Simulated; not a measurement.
Cost and result for the atomization energy of `CB[Se][AlH][SH]` (11 atoms, 10 bonds).

Cartesian coordinates in Å:
```
C -2.0435 -0.1827 0.1201
B -0.5573 0.2548 0.2001
Se 0.4578 0.8197 1.7111
Al 1.7892 0.6868 -0.2195
S 3.0270 -1.0960 -0.5215
H -2.1079 -1.2064 -0.2671
H -2.5812 0.4400 -0.6042
H -2.5620 -0.1371 1.0780
H 0.0313 0.2171 -0.8992
H 2.0316 1.9376 -1.1426
H 2.5150 -1.7338 0.5447
```

Total charge 0; spin multiplicity 1. Correlated methods include outer-core shells of Se, which these sets cover unevenly. Scalar relativity is left out up to krypton. The geometry is a stationary point of PBE0-D4/def2-TZVP. It is one conformer, not always the lowest. Program: an electronic-structure code. All runs use 4 threads of an Arm Neoverse V1 on a shared host. Times are those of one run each, without the atoms' runs, and a repeat can differ threefold. Electronic energies, without spin–orbit coupling; frozen cores. CCSD(T)/CBS adds CCSD(T) − MP2 in def2-TZVPP to the MP2 limit, and its time is that of the two runs behind it. T1 = 0.013. With those shells the extrapolation isn't a true limit. B3LYP takes the VWN-RPA correlation (the form of Gaussian; ORCA's B3LYP/G).

CCSD(T)/CBS is a level of theory with its own doubt, some kJ/mol a heavy atom from the limit and from the frozen cores, so smaller differences don't rank the functionals.

```json
{"level": "PBE-D4/def2-TZVPP (with forces)", "functions": "278", "wall time": "4.4 s"}
{"level": "PBE0-D4/def2-TZVPP", "functions": "278", "wall time": "6.5 s"}
{"level": "r2SCAN-D4/def2-TZVPP (with forces)", "functions": "278", "wall time": "9.5 s"}
{"level": "B3LYP-D4/def2-TZVPP (with forces)", "functions": "278", "wall time": "10 s"}
{"level": "B2PLYP/def2-TZVPP", "functions": "278", "wall time": "11 s"}
{"level": "ωB97X-V/def2-TZVPP", "functions": "278", "wall time": "15 s"}
{"level": "ωB97M-V/def2-TZVPP (with forces)", "functions": "278", "wall time": "23 s"}
{"level": "MP2/def2-QZVPP", "functions": "523", "wall time": "44 s"}
{"level": "CCSD(T)/def2-TZVPP", "functions": "278", "wall time": "7.1 min"}
{"level": "CCSD(T)/CBS(def2)", "functions": "–", "wall time": "7.8 min"}
```

Task: What atomization energy does each give, and how far from CCSD(T)/CBS? (Estimate.)

Result: the program gave:
```tsv
level	atomization (kJ/mol)	difference from CCSD(T)/CBS	per bond
PBE-D4/def2-TZVPP (with forces)	3770.5	40.9	4.1
PBE0-D4/def2-TZVPP	3736.4	6.8	0.7
r2SCAN-D4/def2-TZVPP (with forces)	3764.6	35.0	3.5
B3LYP-D4/def2-TZVPP (with forces)	3708.1	-21.5	-2.1
B2PLYP/def2-TZVPP	3668.8	-60.8	-6.1
ωB97X-V/def2-TZVPP	3736.9	7.3	0.7
ωB97M-V/def2-TZVPP (with forces)	3732.7	3.1	0.3
MP2/def2-QZVPP	3736.9	7.3	0.7
CCSD(T)/def2-TZVPP	3631.7	-97.9	-9.8
CCSD(T)/CBS(def2)	3729.6	0.0	0.0
```

The D4 term adds +47.0 kJ/mol with B3LYP and +25.0 kJ/mol with PBE0; it sums over pairs of atoms, weighted by their polarisabilities, and B3LYP, whose exchange is more repulsive, gets the larger term. From PBE to PBE0 (25 % exact exchange), in def2-TZVPP and without D4, the atomization energy moves by −30.2 kJ/mol: exact exchange takes away binding that semilocal exchange gives to molecules. In def2-TZVPP, CCSD(T) changes the Hartree–Fock value by +836.9 kJ/mol (the triples alone add +57.0 kJ/mol) and MP2 changes it by +885.5 kJ/mol; breaking electron pairs costs correlation energy, which Hartree–Fock lacks.

For some Ge, Se and Sn compounds the MP2-based and the directly extrapolated limit differ by 10 to 25 kJ/mol.
